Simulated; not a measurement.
The astatine anion At-, [Rn], held by a Watson sphere: a shell of charge +1 at radius R that stands for the Madelung well of a crystal (potential energy -1/R inside, -1/r outside, in hartree with lengths in bohr). Method: scalar-relativistic Kohn-Sham, LDA (Slater exchange, VWN5 correlation), spin-polarised, spherical densities, finite nucleus; Fermi nuclear charge, rms radius of each element as measured or else 0.836 A^(1/3) + 0.57 fm; computed with a radial shooting solver on a logarithmic mesh with Libxc functionals. Response by self-consistent Sternheimer equations with the Hartree and adiabatic LDA kernel, the relativistic mass of each level held fixed and spin-orbit coupling left out. The sphere does not respond.

R (bohr)  e(5d) (eV)  e(6s) (eV)  e(6p) (eV)  <r> 6p (bohr)  sum of <r^2> (bohr^2)  X-ray form factor at sin(theta)/lambda = 0.2 1/angstrom  alpha (bohr^3)
2.67         -39.265     -19.809      -7.346          2.635                  84.57                                                   71.541           44.05
2.71         -39.220     -19.756      -7.314          2.640                  84.77                                                   71.537           44.48
4.33         -37.830     -18.038      -5.834          2.790                  91.21                                                   71.481           64.51
4.41         -37.769     -17.968      -5.764          2.794                  91.43                                                   71.481           65.47
5.81         -36.788     -16.922      -4.696          2.843                  93.98                                                   71.488           79.78
6.08         -36.624     -16.753      -4.524          2.848                  94.28                                                   71.489           81.93
6.39         -36.446     -16.571      -4.339          2.853                  94.56                                                   71.490           84.15

Timing: 7 timed runs behind this took 0.48 to 0.52 s of wall time each (median 0.49 s), on one thread (processor not recorded).
